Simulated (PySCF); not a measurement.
Estimate the missing entries of this data sheet.

Species: Cu(CO)(SiH3), CH3CuOSi (singlet state).
Geometry (PBE0-D3(BJ)/def2-SVP, Å), atoms numbered from 1 in this order:
```
atom  x, y, z in Å
Cu1   -0.021   -0.004    0.888
C2    -0.073    0.003    2.763
O3    -0.109    0.002    3.890
Si4    0.039   -0.003   -1.427
H5     1.383    0.359   -2.001
H6    -0.920    0.972   -2.058
H7    -0.299   -1.330   -2.055
```

| property | level | value |
| --- | --- | --- |
| point group | PBE0-D3(BJ)/def2-SVP | C3v |
| rotational constants A, B, C | PBE0-D3(BJ)/def2-SVP | 88.202, 1.384, 1.384 GHz |
| dipole moment | wB97X-D/def2-SVPD | ? |
| HOMO energy | wB97X-D/def2-SVPD | -8.40 eV |
| LUMO energy | wB97X-D/def2-SVPD | -0.89 eV |
| lowest singlet excitation | TDDFT wB97X-D/def2-SVPD | ? |
| lowest triplet excitation (Tamm–Dancoff) | TDA wB97X-D/def2-SVPD | 3.13 eV |
| static isotropic polarisability | wB97X-D/def2-SVPD | 73.8 au |
| electronic spatial extent ⟨r²⟩ about the centre of nuclear charge | wB97X-D/def2-SVPD | 805 bohr² |
| 13C chemical shifts (computed TMS as zero) by class | GIAO B3LYP/pcSseg-1 (pcSseg-2 on Cu) | 157.9 (C2) ppm |
| 1H chemical shifts (computed TMS as zero) by class | GIAO B3LYP/pcSseg-1 (pcSseg-2 on Cu) | ? |

The electronic properties come from PySCF, for the isolated species, density fitting.

(1) What is the lowest singlet excitation?

(2) Give the 1H chemical shifts (computed TMS as zero) by class.

(3) What is the dipole moment?

## Answers

(1) 3.43 eV (362 nm, f = 0.049 summed over 2 states within 0.01 eV).

(2) 2.71 (H5/H6/H7) ppm.

(3) 4.94 D.

The vertical singlet–triplet gap S1 − T1 is 0.30 eV (TDDFT singlet less Tamm–Dancoff triplet). A dipole of 4.94 D is allowed in C3v, and pure rotational transitions are dipole-allowed. The polarisability is 10.93 Å³ as a volume (1 au = 0.148185 Å³), or 1.23 au for each of the 60 electrons.

Wall-clock times with 7 atoms in the input: B3LYP/pcSseg-1 Cu:pcSseg-2 NMR shielding, 8.2 s; TDDFT wB97X-D/def2-SVPD, 11 s; PBE0-D3(BJ)/def2-SVP geometry optimisation, 27 s. They ran on one thread (processor not recorded). This isn't a like-for-like benchmark.
